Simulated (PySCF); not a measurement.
Intended: boron oxyfluoride (BFO), singlet, geometry from GFN2-xTB, PySCF with MP2/6-31G**.

Input for PySCF:
```python
from pyscf import gto, scf, mp

mol = gto.Mole()
mol.atom = '''
    F    -0.000000   -0.000000   -1.189254
    B     0.000000    0.000000    0.092502
    O     0.000000    0.000000    1.280097
'''
mol.basis = '6-31g**'
mol.charge = 0
mol.spin = 1
mol.verbose = 4
mol.build()

mf = scf.RHF(mol)
mf.kernel()

pt = mp.MP2(mf)
pt.kernel()
print('E(MP2) = %.10f' % pt.e_tot)
```

Output, abridged:

```
Traceback (most recent call last):
  File "input.py", line 13, in <module>
  File "site-packages/pyscf/gto/mole.py", line 2604, in build
  File "site-packages/pyscf/gto/mole.py", line 2392, in nelec
RuntimeError: Electron number 22 and spin 1 are not consistent
Note mol.spin = 2S = Nalpha - Nbeta, not 2S+1
```

**Question.** Find the mistake and give the fix.

**Answer.** spin was given the multiplicity 2S+1, but PySCF reads 2S. The program stops before any SCF cycle: `RuntimeError: Electron number 22 and spin 1 are not consistent`. Mend: spin=0.
```diff
 mol.charge = 0
-mol.spin = 1
+mol.spin = 0
 mol.build()
```
The mended run converges to -199.49776 Eh.
